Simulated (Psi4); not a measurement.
Psi4 was given this input:
```
memory 2 GB

molecule {
1 2
C     0.01150551   -0.01202284   -0.72847917
N    -0.00280337   -0.02488361    0.44227773
H     0.00278529    0.02546333    1.44846316
}

set {
  basis def2-sv(p)
  reference uhf
}

optimize('scf')
print_variables()
```

Problem. Give the <S^2> at the level HF/def2-SV(P) in Psi4 1.11.

Solution. 1.032

Problem. What is the computed total energy at the end of the optimisation (HF/def2-SV(P))?

Solution. -92.388566 Ha

Problem. What is the computed nuclear repulsion energy (HF/def2-SV(P))?

Solution. 24.7289 Eh

Problem. What number of basis functions does HF/def2-SV(P) give?

Solution. 30

These values belong to the state on which the SCF converged, which isn't shown to be the lowest.
